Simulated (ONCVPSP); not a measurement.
Building the ONCV potential for uranium (PBE, scalar-relativistic).

The input file (ONCVPSP 4.0.1):

```
# ATOM AND REFERENCE CONFIGURATION
# atsym  z   nc   nv     iexc    psfile
  U 92.00   13    4        4      upf
#
#   n    l    f
    1    0    2.00
    2    0    2.00
    2    1    6.00
    3    0    2.00
    3    1    6.00
    3    2   10.00
    4    0    2.00
    4    1    6.00
    4    2   10.00
    4    3   14.00
    5    0    2.00
    5    1    6.00
    5    2   10.00
    5    3    3.00
    6    0    2.00
    6    1    6.00
    6    2    1.00
#
# PSEUDOPOTENTIAL AND OPTIMIZATION
# lmax
    3
#
#   l,   rc,      ep,       ncon, nbas, qcut
    0    1.80    0.00    4    8    4.00
    1    2.40    0.00    4    9    5.40
    2    3.35    0.00    4    9    5.50
    3    1.35    0.00    4    8    7.60
#
# LOCAL POTENTIAL
# lloc, lpopt,  rc(5),   dvloc0
    4    5    1.25    6.00
#
# VANDERBILT-KLEINMAN-BYLANDER PROJECTORs
# l, nproj, debl
    0    3    2.30
    1    2    1.80
    2    2    1.80
    3    2    0.50
#
# MODEL CORE CHARGE
# icmod, fcfact, rcfact
    1    0.75    0.00
#
# LOG DERIVATIVE ANALYSIS
# epsh1, epsh2, depsh
   -4.00    5.00    0.02
#
# OUTPUT GRID
# rlmax, drl
    6.00    0.01
#
# TEST CONFIGURATIONS
# ncnf
    4
# nvcnf
#   n    l    f
    5
    5    3    3.00
    6    0    2.00
    6    1    6.00
    6    2    1.00
    7    0    2.00
#
    5
    5    3    3.00
    6    0    2.00
    6    1    6.00
    6    2    1.00
    7    0    1.00
#
    4
    5    3    3.00
    6    0    2.00
    6    1    6.00
    6    2    0.00
#
    6
    5    3    3.00
    6    0    2.00
    6    1    6.00
    6    2    1.00
    7    0    1.00
    7    1    1.00
#
```

Command:

```bash
oncvpsp.x < U.dat > U.out
```

The program printed (shortened: citation, most of the input echo, consistency checks and plot data are left out):

```
ONCVPSP  (Optimized Norm-Conservinng Vanderbilt PSeudopotential)
scalar-relativistic version 4.0.1

#   n    l    f        energy (Ha)
    1    0    2.00    -4.2674810E+03
    2    0    2.00    -7.9829342E+02
    2    1    6.00    -6.6279874E+02
    3    0    2.00    -2.0191316E+02
    3    1    6.00    -1.6432169E+02
    3    2   10.00    -1.3183442E+02
    4    0    2.00    -5.1814525E+01
    4    1    6.00    -3.9542357E+01
    4    2   10.00    -2.7230029E+01
    4    3   14.00    -1.4179679E+01
    5    0    2.00    -1.1883045E+01
    5    1    6.00    -8.0952032E+00
    5    2   10.00    -4.1175104E+00
    5    3    3.00    -6.0026365E-01
    6    0    2.00    -2.2401646E+00
    6    1    6.00    -1.3331764E+00
    6    2    1.00    -5.2111479E-01

Reference configufation results
  iterations    24
  all-electron total energy (Ha)   -2.79783721D+04

Begin loop to  construct optimized pseudo wave functions
and semi-local pseudopoentials for all angular momenta

   Wellstate for l =  0  n =  8
     eigenvalue =   0.0598
     asymptotic potential =   0.5598
     half-point radius =  5.5568

   Wellstate for l =  0  n =  9
     eigenvalue =   2.3598
     asymptotic potential =   2.8598
     half-point radius =  3.6906

Calculating optimized projector #   1

 for l=   0

    Fraction of norm inside rc  0.779526
    Optimizing pswf for qcut=   4.00 a_B^-1,  ecut=   7.99 Ha
    Residual kinetic energy error=  1.25D-02 Ha

    Energy error per electron        Cutoff
         Ha          eV             Ha
         0.01000     0.27211        8.90
         0.00100     0.02721       46.36
         0.00010     0.00272       56.49
         0.00001     0.00027       77.07

Calculating optimized projector #   2

 for l=   0

    Fraction of norm inside rc  0.041327
    Optimizing pswf for qcut=   4.00 a_B^-1,  ecut=   7.99 Ha
    Residual kinetic energy error=  5.62D-03 Ha

    Energy error per electron        Cutoff
         Ha          eV             Ha
         0.01000     0.27211        7.01
         0.00100     0.02721       15.75
         0.00010     0.00272       35.65
         0.00001     0.00027       58.76

Calculating optimized projector #   3

 for l=   0

    Fraction of norm inside rc  0.049828
    Optimizing pswf for qcut=   4.00 a_B^-1,  ecut=   7.99 Ha
    Residual kinetic energy error=  3.38D-02 Ha

    Energy error per electron        Cutoff
         Ha          eV             Ha
         0.01000     0.27211        9.62
         0.00100     0.02721       21.16
         0.00010     0.00272       41.08
         0.00001     0.00027       65.48

   Wellstate for l =  1  n =  8
     eigenvalue =   0.4668
     asymptotic potential =   0.9668
     half-point radius =  4.9776

Calculating optimized projector #   1

 for l=   1

    Fraction of norm inside rc  0.847593
    Optimizing pswf for qcut=   5.41 a_B^-1,  ecut=  14.61 Ha
    Residual kinetic energy error=  3.77D-06 Ha

    Energy error per electron        Cutoff
         Ha          eV             Ha
         0.01000     0.27211        5.66
         0.00100     0.02721        9.89
         0.00010     0.00272       12.04
         0.00001     0.00027       14.01

Calculating optimized projector #   2

 for l=   1

    Fraction of norm inside rc  0.087700
    Optimizing pswf for qcut=   5.41 a_B^-1,  ecut=  14.61 Ha
    Residual kinetic energy error=  1.22D-05 Ha

    Energy error per electron        Cutoff
         Ha          eV             Ha
         0.01000     0.27211        4.26
         0.00100     0.02721       10.29
         0.00010     0.00272       12.71
         0.00001     0.00027       14.95

   Wellstate for l =  2  n =  9
     eigenvalue =   1.2789
     asymptotic potential =   1.7789
     half-point radius =  6.2680

Calculating optimized projector #   1

 for l=   2

    Fraction of norm inside rc  0.758252
    Optimizing pswf for qcut=   5.50 a_B^-1,  ecut=  15.13 Ha
    Residual kinetic energy error=  7.91D-10 Ha

    Energy error per electron        Cutoff
         Ha          eV             Ha
         0.01000     0.27211        3.66
         0.00100     0.02721        5.09
         0.00010     0.00272        6.33
         0.00001     0.00027        7.33

Calculating optimized projector #   2

 for l=   2

    Fraction of norm inside rc  0.180789
    Optimizing pswf for qcut=   5.50 a_B^-1,  ecut=  15.13 Ha
    Residual kinetic energy error=  1.39D-08 Ha

    Energy error per electron        Cutoff
         Ha          eV             Ha
         0.01000     0.27211        4.52
         0.00100     0.02721        5.88
         0.00010     0.00272        7.68
         0.00001     0.00027       10.88

WARNING wellstate: negative energy specified for n= 6 l=  3
WARNING scattering state with energy  0.25000000
WARNING will be used for the first projector

   Wellstate for l =  3  n =  6
     eigenvalue =   0.2500
     asymptotic potential =   0.7500
     half-point radius =  4.0466

Calculating optimized projector #   1

 for l=   3

    Fraction of norm inside rc  0.525338
    Optimizing pswf for qcut=   7.59 a_B^-1,  ecut=  28.78 Ha
    Residual kinetic energy error=  4.01D-02 Ha

    Energy error per electron        Cutoff
         Ha          eV             Ha
         0.01000     0.27211       53.72
         0.00100     0.02721      138.66
         0.00010     0.00272      159.08
         0.00001     0.00027      235.43

Calculating optimized projector #   2

 for l=   3

    Fraction of norm inside rc  0.083250
    Optimizing pswf for qcut=   7.59 a_B^-1,  ecut=  28.78 Ha
    Residual kinetic energy error=  1.03D-02 Ha

    Energy error per electron        Cutoff
         Ha          eV             Ha
         0.01000     0.27211       28.84
         0.00100     0.02721       53.78
         0.00010     0.00272      175.85
         0.00001     0.00027      202.44

Construct Vanderbilt / Kleinmman-Bylander projectors

B matrix Hermiticity error, ll=   0
   1   2   -2.3854E-04
   1   3    5.0686E-04
   2   3    9.2638E-05

  Orthonormal projector coefficients  1.6507E+01  6.2012E+00  2.5515E+00

B matrix Hermiticity error, ll=   1
   1   2   -1.6180E-04

  Orthonormal projector coefficients  6.9565E+00  9.6304E-01

B matrix Hermiticity error, ll=   2
   1   2    8.2155E-05

  Orthonormal projector coefficients  4.2249E+00  4.0281E-01

B matrix Hermiticity error, ll=   3
   1   2    1.2279E-04

  Orthonormal projector coefficients -4.4991E+01 -4.9719E+00

Model core correction analysis
  based on d2Exc/dn_idn_j

d2excae - all-electron derivatives

   -1.536937D-02   -1.631059D-02   -1.314839D-02   -6.968932D-03
   -1.631475D-02   -2.308327D-02   -1.849389D-02   -6.823862D-03
   -1.316176D-02   -1.849041D-02   -2.045068D-02   -1.308410D-02
   -6.873319D-03   -6.771588D-03   -1.284900D-02   -1.806662D-02

d2excps - pseudofunction derivatives with no core correction

   -3.266942D-02   -2.770368D-02   -1.935807D-02   -8.356115D-03
   -2.770849D-02   -2.921105D-02   -2.167129D-02   -8.274880D-03
   -1.937244D-02   -2.166815D-02   -2.135979D-02   -1.353785D-02
   -8.260739D-03   -8.222752D-03   -1.330281D-02   -1.796736D-02

rms 2nd derivative error    6.628991E-03

Polynomial model core charge

d2excps - pseudofunction derivatives with core correction

   -1.660006D-02   -1.702124D-02   -1.436196D-02   -7.627563D-03
   -1.702543D-02   -2.105030D-02   -1.801529D-02   -7.801116D-03
   -1.437537D-02   -1.801184D-02   -1.963006D-02   -1.333189D-02
   -7.531993D-03   -7.748895D-03   -1.309681D-02   -1.790675D-02

rms 2nd derivative error    9.240177E-04

Pseudoatom total energy  -51.060372

Diagnostic tests using Vanderbilt-Kleinman-Bylander pseudopotentials
  1 or more projectors used as specified by nproj input data

   l    rcore       rmatch      e in        delta e   norm test  slope test

   0   1.8025661   1.8572959  -2.2401646  -0.0000067   1.0001538   1.0001654
   0   1.8025661   1.8572959   0.0598354   0.0000144   1.0004086   1.0004086
   0   1.8025661   1.8572959   2.3598354   0.0001045   1.0004398   1.0004398

   1   2.4021177   2.4750512  -1.3331764  -0.0000015   1.0000833   1.0000895
   1   2.4021177   2.4750512   0.4668236   0.0000163   1.0002505   1.0002505

   2   3.3580039   3.4599602  -0.5211148  -0.0000003   1.0000261   1.0000307
   2   3.3580039   3.4599602   1.2788852   0.0000096   1.0001132   1.0001132

   3   1.3526584   1.3937280  -0.6002636   0.0000320   1.0001727   1.0001171
   3   1.3526584   1.3937280   0.2500000   0.0000023   1.0003988   1.0003988

 Testing for bound ghosts
   n   l    E NL Schr. Eq   E Basis Diag.   E Cutoff

   1   0       -2.240171       -2.240163    107.50

   2   1       -1.333178       -1.333173     68.67

   3   2       -0.521115       -0.521095     39.35

   4   3       -0.600232       -0.591316    212.08

 Testing for highly-localized positive-energy ghosts
       l    <radius>/rc     E Basis Diag.   E Cutoff

       0        0.188911        4.350173    107.50  WARNING - GHOST(+)

       1        0.410789        2.584886     68.67  WARNING - GHOST(+)

       3        0.539926       95.473483    212.08  WARNING - GHOST(+)

Test configuration 0

   n   l     f        eae           eps        diff
   1   0  2.0000-4267.48099150
   2   0  2.0000 -798.29341720
   2   1  6.0000 -662.79873955
   3   0  2.0000 -201.91315867
   3   1  6.0000 -164.32168918
   3   2 10.0000 -131.83442462
   4   0  2.0000  -51.81452513
   4   1  6.0000  -39.54235726
   4   2 10.0000  -27.23002865
   4   3 14.0000  -14.17967858
   5   0  2.0000  -11.88304480
   5   1  6.0000   -8.09520317
   5   2 10.0000   -4.11751043
   5   3  3.0000   -0.60026365   -0.60023160    3.20D-05
   6   0  2.0000   -2.24016461   -2.24017135   -6.73D-06
   6   1  6.0000   -1.33317638   -1.33317786   -1.48D-06
   6   2  1.0000   -0.52111479   -0.52111513   -3.40D-07

    Total energies and differences
      AE_ref= -2.79783721D+04  AE_tst= -2.79783721D+04  dif=  0.00D+00
      PS_ref= -5.10603717D+01  PS_tst= -5.10603717D+01  dif=  2.13D-14
      PSP excitation error= -2.13D-14

Test configuration 1

   n   l     f        eae           eps        diff
   1   0  2.0000-4266.99739060
   2   0  2.0000 -797.81210092
   2   1  6.0000 -662.31737987
   3   0  2.0000 -201.43285150
   3   1  6.0000 -163.84138161
   3   2 10.0000 -131.35414117
   4   0  2.0000  -51.33406810
   4   1  6.0000  -39.06190904
   4   2 10.0000  -26.74963220
   4   3 14.0000  -13.69938642
   5   0  2.0000  -11.40296255
   5   1  6.0000   -7.61509105
   5   2 10.0000   -3.63739644
   5   3  3.0000   -0.12281280   -0.12217893    6.34D-04
   6   0  2.0000   -1.75877753   -1.75841582    3.62D-04
   6   1  6.0000   -0.85401921   -0.85432664   -3.07D-04
   6   2  1.0000   -0.08546533   -0.08568368   -2.18D-04
   7   0  2.0000   -0.15559177   -0.15553757    5.42D-05

    Total energies and differences
      AE_ref= -2.79783721D+04  AE_tst= -2.79790613D+04  dif= -6.89D-01
      PS_ref= -5.10603717D+01  PS_tst= -5.17498727D+01  dif= -6.90D-01
      PSP excitation error=  2.91D-04

Test configuration 2

   n   l     f        eae           eps        diff
   1   0  2.0000-4267.22104313
   2   0  2.0000 -798.03478132
   2   1  6.0000 -662.54008018
   3   0  2.0000 -201.65515105
   3   1  6.0000 -164.06368288
   3   2 10.0000 -131.57642469
   4   0  2.0000  -51.55645930
   4   1  6.0000  -39.28430099
   4   2 10.0000  -26.97200460
   4   3 14.0000  -13.92171809
   5   0  2.0000  -11.62527633
   5   1  6.0000   -7.83744214
   5   2 10.0000   -3.85978547
   5   3  3.0000   -0.34461621   -0.34422999    3.86D-04
   6   0  2.0000   -1.98209116   -1.98187596    2.15D-04
   6   1  6.0000   -1.07717929   -1.07735263   -1.73D-04
   6   2  1.0000   -0.28935521   -0.28949201   -1.37D-04
   7   0  1.0000   -0.34140755   -0.34136996    3.76D-05

    Total energies and differences
      AE_ref= -2.79783721D+04  AE_tst= -2.79788149D+04  dif= -4.43D-01
      PS_ref= -5.10603717D+01  PS_tst= -5.15033215D+01  dif= -4.43D-01
      PSP excitation error=  1.95D-04

Test configuration 3

   n   l     f        eae           eps        diff
   1   0  2.0000-4267.83523048
   2   0  2.0000 -798.64864824
   2   1  6.0000 -663.15400543
   3   0  2.0000 -202.26631960
   3   1  6.0000 -164.67481862
   3   2 10.0000 -132.18786872
   4   0  2.0000  -52.16714826
   4   1  6.0000  -39.89494555
   4   2 10.0000  -27.58261465
   4   3 14.0000  -14.53207999
   5   0  2.0000  -12.23445595
   5   1  6.0000   -8.44657538
   5   2 10.0000   -4.46929413
   5   3  3.0000   -0.94507868   -0.94399628    1.08D-03
   6   0  2.0000   -2.59001850   -2.58930553    7.13D-04
   6   1  6.0000   -1.67247671   -1.67283313   -3.56D-04

    Total energies and differences
      AE_ref= -2.79783721D+04  AE_tst= -2.79777053D+04  dif=  6.67D-01
      PS_ref= -5.10603717D+01  PS_tst= -5.03928903D+01  dif=  6.67D-01
      PSP excitation error= -6.40D-04

Test configuration 4

   n   l     f        eae           eps        diff
   1   0  2.0000-4267.04869608
   2   0  2.0000 -797.86291075
   2   1  6.0000 -662.36817845
   3   0  2.0000 -201.48348977
   3   1  6.0000 -163.89201841
   3   2 10.0000 -131.40477254
   4   0  2.0000  -51.38481711
   4   1  6.0000  -39.11265979
   4   2 10.0000  -26.80037323
   4   3 14.0000  -13.75010226
   5   0  2.0000  -11.45372653
   5   1  6.0000   -7.66587431
   5   2 10.0000   -3.68822258
   5   3  3.0000   -0.17322387   -0.17274395    4.80D-04
   6   0  2.0000   -1.81060149   -1.81030271    2.99D-04
   6   1  6.0000   -0.90531427   -0.90543963   -1.25D-04
   6   2  1.0000   -0.12473262   -0.12488323   -1.51D-04
   7   0  1.0000   -0.18674300   -0.18669790    4.51D-05
   7   1  1.0000   -0.06588567   -0.06588720   -1.53D-06

    Total energies and differences
      AE_ref= -2.79783721D+04  AE_tst= -2.79789442D+04  dif= -5.72D-01
      PS_ref= -5.10603717D+01  PS_tst= -5.16327724D+01  dif= -5.72D-01
      PSP excitation error=  2.86D-04
```

The run took about 5.2 s on one core of a shared server CPU.
